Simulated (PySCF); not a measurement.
Calculation: PBE-D3(BJ)/def2-TZVP // TPSS-D3(BJ)/def2-SVP (PySCF). Isolated molecules, 0 K electronic values unless said otherwise. One relaxed conformer stands for a flexible species; it need not be the lowest. 

Reference species: [Cd(OH)(Cl)] (neutral, multiplicity 1).

```json
{
  "HOMO–LUMO gap": "3.91 eV",
  "HOMO": "-6.77 eV"
}
```

Changed species: [Cd(OH)(N(CH3)2)] (Y = N(CH3)2; the reference has Y = Cl).

Task: Predict the effect on the HOMO–LUMO gap and HOMO.

Result: the HOMO–LUMO gap drops by 1.26 eV, to 2.65 eV; the HOMO rises by 2.18 eV, to -4.59 eV.
